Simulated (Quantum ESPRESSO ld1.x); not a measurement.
Initial-state core-level shifts of the uranium ion U+ when its valence configuration changes from [Rn] 5f3 7s2. All-electron calculation, Dirac Kohn-Sham, PBEsol, spin-unpolarised, spherical densities, point nucleus; open shells fill j = l - 1/2 first. Program: ld1.x of Quantum ESPRESSO 7.5. Shifts are changes of the shell-averaged eigenvalues in eV (positive: less bound).

[
 {"valence": "5f2 7s2 7p1", "3s": "-7.814", "4s": "-7.734", "4p": "-7.721", "6p": "-4.613"},
 {"valence": "5f3 7p2", "3s": "-1.872", "4s": "-1.877", "4p": "-1.877", "6p": "-1.801"},
 {"valence": "5f2 6d1 7s2", "3s": "-5.113", "4s": "-5.046", "4p": "-5.034", "6p": "-2.243"},
 {"valence": "5f3 6d2", "3s": "+2.817", "4s": "+2.806", "4p": "+2.807", "6p": "+2.635"},
 {"valence": "5f4 7s1", "3s": "+5.695", "4s": "+5.654", "4p": "+5.648", "6p": "+3.383"},
 {"valence": "5f3 6d0.5 7s1.5", "3s": "+0.750", "4s": "+0.746", "4p": "+0.746", "6p": "+0.687"},
 {"valence": "5f2 6d2 7s1", "3s": "-3.461", "4s": "-3.405", "4p": "-3.393", "6p": "-0.796"},
 {"valence": "5f2.5 7s2 7p0.5", "3s": "-3.790", "4s": "-3.755", "4p": "-3.750", "6p": "-2.293"},
 {"valence": "5f2.5 6d0.5 7s2", "3s": "-2.486", "4s": "-2.457", "4p": "-2.451", "6p": "-1.117"}
]

Timing: 10 timed runs behind this needed 1.7 to 3.1 s of wall time each (median 2.4 s), on one thread (processor not recorded).
